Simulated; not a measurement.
Task: Charge is removed step by step from the 4p3/2 level of neutral silver, starting from [Ar] 3d10 4s2 4p(1/2: 2, 3/2: 4) 4d10 5s1. Calculated with a radial shooting solver on a logarithmic mesh with Libxc functionals: Dirac Kohn-Sham, PBE, spin-unpolarised, spherical densities, point nucleus. At the starting occupation the eigenvalue is -56.960 eV. Estimate the energy to remove one whole electron from this level, the eigenvalue at the end, and how far E(n) bends from a straight line.

Result: Delta-SCF 63.641 eV; final eigenvalue -70.758 eV; the deviation from the straight line is -1.728 eV at 0.5 electron removed, the largest on the grid computed. Slater's transition state (half an electron removed) gives 63.532 eV. Integrating minus the eigenvalue over the occupation (Janak's theorem) gives 63.641 eV. The mean slope of the eigenvalue, de/dn, is 13.8 eV per electron.

Time and hardware: 5 timed runs behind this needed 0.13 to 0.15 s of wall time each (median 0.13 s), on one thread (processor not recorded).
